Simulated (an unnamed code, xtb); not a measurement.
One start relaxed at several levels (xtb for GFN2-xTB, else the unnamed code in def2-TZVP with def2 ECPs; the unnamed code runs unrestricted): [ZrCl3(OH)]+, ligands placed rigidly round Zr1: trigonal monopyramidal.

```xyz
6

Zr    -0.4595    -0.0666    -0.2835
Cl     0.2400     1.4162     1.2772
Cl    -0.5790     1.5997    -1.8130
Cl    -2.2612    -0.5615     0.9941
O      1.0867    -1.0085    -0.0816
H      1.9729    -1.3793    -0.0930
```
Charge +1, spin multiplicity 2.

Bonds are judged by distance (1.2 times the sum of covalent radii, 1.32 for bridging hydrogen, 1.5 where pieces are held stiffly; atoms across a flat four-ring of two O, N, S or halogen bridges, and doubly bridged s-block atoms, are not joined).

The multiplicity alone is fixed; the levels may sit in different spatial states.

| level | first stationary point | lowering from it (kcal/mol) | final structure | point group | Cl–Zr bonds (Å) | O–Zr bonds (Å) | O–H bonds (Å) | lowest mode (cm⁻¹) | rough cost (core-s, shared machine) |
|---|---|---|---|---|---|---|---|---|---|
| GFN2-xTB | minimum | 0.0 | same bonds, distorted tetrahedron, O on the threefold axis and the three Cl folded away from it | C3v | 2.291 | 1.801 | 0.965 | 49 | - |
| PBE | minimum | 0.0 | same bonds, four-coordinate with largest angles of 117° and 117° | Cs | 2.298 to 2.435 | 1.866 | 0.973 | 56 | 800 |
| B3LYP (VWN5) | minimum | 0.0 | same bonds, four-coordinate with largest angles of 117° and 117° | Cs | 2.298 to 2.447 | 1.862 | 0.965 | 62 | 900 |

Spin–orbit coupling is left out, which matters for heavy atoms. The multiplicity was held at 2; other spin states were not compared, and one may lie lower.
GFN2-xTB: This xTB method has no spin polarisation; the multiplicity only sets the occupations.
PBE: At the end point <S²> = 0.75.
B3LYP (VWN5): At the end point <S²> = 0.76.
